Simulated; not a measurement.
Isomers of C2H9BGe, relaxed with PBE0-D4/def2-TZVP; electronic energies, one conformer each and not always the lowest. Functionals use def2-TZVPP; CBS adds triple-zeta CCSD(T) − MP2 to the MP2 limit of def2-TZVPP and def2-QZVPP.

Outer-core shells of Ge are correlated without core-valence functions. Scalar relativity is left out up to krypton. Spin–orbit coupling is left out.

(1) Order them by energy at frozen-core CCSD(T)/CBS, lowest first. (Best estimate.)
A. `B[CH2][GeH2][CH3]`
B. `C[BH][GeH2][CH3]`
C. `CC[BH][GeH3]`
D. `C[B](C)[GeH3]`
E. `B[CH](C)[GeH3]`

(2) How do HF/CBS(def2), B3LYP-D4, PBE0-D4, ωB97M-V place them (kJ/mol, against `C[B](C)[GeH3]`)? (Estimate.)

Answers

(1) D (0.0 kJ/mol), A (7.1 kJ/mol), B (25.6 kJ/mol), E (49.2 kJ/mol), C (59.3 kJ/mol).

(2) The program gave:
| isomer | HF/CBS(def2) | B3LYP-D4 | PBE0-D4 | ωB97M-V |
| --- | --- | --- | --- | --- |
| `B[CH](C)[GeH3]` | 55.3 | 56.1 | 56.9 | 51.8 |
| `C[BH][GeH2][CH3]` | 22.3 | 29.5 | 31.0 | 29.2 |
| `B[CH2][GeH2][CH3]` | 10.1 | 15.1 | 16.6 | 9.9 |
| `CC[BH][GeH3]` | 53.7 | 61.4 | 62.3 | 61.3 |

B3LYP here is the variant with VWN-RPA as its local correlation; programs differ in this.

Wall times of runs on species here (13 atoms): PBE0-D4/def2-TZVPP single point (5 runs), 2.6 to 3.6 s each; CCSD(T)/def2-TZVPP single point (5 runs), 2.7 to 4.6 min each. They ran on 4 threads of Arm Neoverse V1 or Arm Neoverse V2 (where recorded). Some hosts were shared, so the times are rough. The program was a development build.
